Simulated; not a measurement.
Reaction (substitution at a C–O bond): `CO[SiH](F)[Se]C` + `[OH][Hf]([F])([SH])[Cl]` → `C[S][Hf]([OH])([F])[Cl]` + `C[Se][SiH](O)F`

Gas-phase electronic energies from the program, PBE0-D4/def2-TZVP geometries. CCSD(T)/CBS adds triple-zeta CCSD(T) − MP2 to the extrapolated MP2 energy (def2 sets, frozen cores). DFT in def2-TZVPP. B3LYP here is the variant with VWN-RPA as its local correlation; programs differ in this. Elements past krypton have def2 core potentials. For Hf, Se outer-core shells are correlated without core-valence functions, which leaves a few kJ/mol of doubt a bond. Scalar relativity is left out up to krypton. Each species was taken in one conformer, which may not be the lowest.

```json
{"level": "PBE-D4", "ΔE (kJ/mol)": "-38.2", "difference from CCSD(T)/CBS": "-0.3"}
{"level": "r2SCAN-D4", "ΔE (kJ/mol)": "-36.6", "difference from CCSD(T)/CBS": "1.3"}
{"level": "PBE0-D4", "ΔE (kJ/mol)": "-36.7", "difference from CCSD(T)/CBS": "1.2"}
{"level": "B3LYP-D4", "ΔE (kJ/mol)": "-32.3", "difference from CCSD(T)/CBS": "5.6"}
{"level": "ωB97X-V", "ΔE (kJ/mol)": "-32.1", "difference from CCSD(T)/CBS": "5.8"}
{"level": "ωB97M-V", "ΔE (kJ/mol)": "-34.5", "difference from CCSD(T)/CBS": "3.4"}
{"level": "B2PLYP", "ΔE (kJ/mol)": "-34.4", "difference from CCSD(T)/CBS": "3.5"}
{"level": "PBE", "ΔE (kJ/mol)": "-37.9", "difference from CCSD(T)/CBS": "0.0"}
{"level": "r2SCAN", "ΔE (kJ/mol)": "-36.7", "difference from CCSD(T)/CBS": "1.2"}
{"level": "PBE0", "ΔE (kJ/mol)": "-36.5", "difference from CCSD(T)/CBS": "1.4"}
{"level": "B3LYP", "ΔE (kJ/mol)": "-31.6", "difference from CCSD(T)/CBS": "6.3"}
{"level": "HF/def2-TZVPP", "ΔE (kJ/mol)": "-22.7", "difference from CCSD(T)/CBS": "15.2"}
{"level": "MP2/def2-TZVPP", "ΔE (kJ/mol)": "-40.9", "difference from CCSD(T)/CBS": "-3.0"}
{"level": "SCS-MP2/def2-TZVPP", "ΔE (kJ/mol)": "-35.8", "difference from CCSD(T)/CBS": "2.1"}
{"level": "CCSD/def2-TZVPP", "ΔE (kJ/mol)": "-31.8", "difference from CCSD(T)/CBS": "6.1"}
{"level": "CCSD(T)/def2-TZVPP", "ΔE (kJ/mol)": "-34.0", "difference from CCSD(T)/CBS": "3.9"}
{"level": "HF/def2-QZVPP", "ΔE (kJ/mol)": "-22.0", "difference from CCSD(T)/CBS": "15.9"}
{"level": "MP2/def2-QZVPP", "ΔE (kJ/mol)": "-42.8", "difference from CCSD(T)/CBS": "-4.9"}
{"level": "SCS-MP2/def2-QZVPP", "ΔE (kJ/mol)": "-37.9", "difference from CCSD(T)/CBS": "0.0"}
{"level": "HF/CBS(def2)", "ΔE (kJ/mol)": "-21.9", "difference from CCSD(T)/CBS": "16.0"}
{"level": "MP2/CBS(def2)", "ΔE (kJ/mol)": "-44.8", "difference from CCSD(T)/CBS": "-6.9"}
{"level": "CCSD/CBS(def2)", "ΔE (kJ/mol)": "-35.7", "difference from CCSD(T)/CBS": "2.2"}
{"level": "CCSD(T)/CBS", "ΔE (kJ/mol)": "-37.9", "difference from CCSD(T)/CBS": "0"}
```

Largest T1 diagnostic among the species: 0.015.

In def2-TZVPP, CCSD(T) changes the Hartree–Fock value by −11.2 kJ/mol (the triples alone add −2.2 kJ/mol) and MP2 changes it by −18.1 kJ/mol.

CCSD(T)/CBS has its own doubt, a few kJ/mol and more with outer-core shells, so smaller differences from it don't rank the levels.

Wall times of runs on species here (7 to 13 atoms): PBE-D4/def2-TZVPP single point (4 runs), 2.3 to 2.6 s each on 2 to 4 threads, plus one NVIDIA H100 GPU for 2 of the runs; r2SCAN-D4/def2-TZVPP single point (4 runs), 2.3 to 4.4 s each on 2 to 4 threads, plus one NVIDIA H100 GPU for 2 of the runs; wB97X-V/def2-TZVPP single point (4 runs), 3.2 to 8 s each on 2 to 4 threads, plus one NVIDIA H100 GPU for 2 of the runs; MP2/def2-QZVPP single point (4 runs), 3.3 to 22 s each on 2 to 4 threads, plus one NVIDIA H100 GPU for 2 of the runs; CCSD(T)/def2-TZVPP single point (4 runs), 6 s to 3.9 min each on 2 to 4 threads, plus one NVIDIA H100 GPU for 2 of the runs; PBE0-D4/def2-TZVP vibrational analysis, 72 s on 4 threads. They ran on AMD EPYC 7R13 or Arm Neoverse V2 (where recorded). Some hosts and some GPUs were shared with other jobs. The program was a development build.
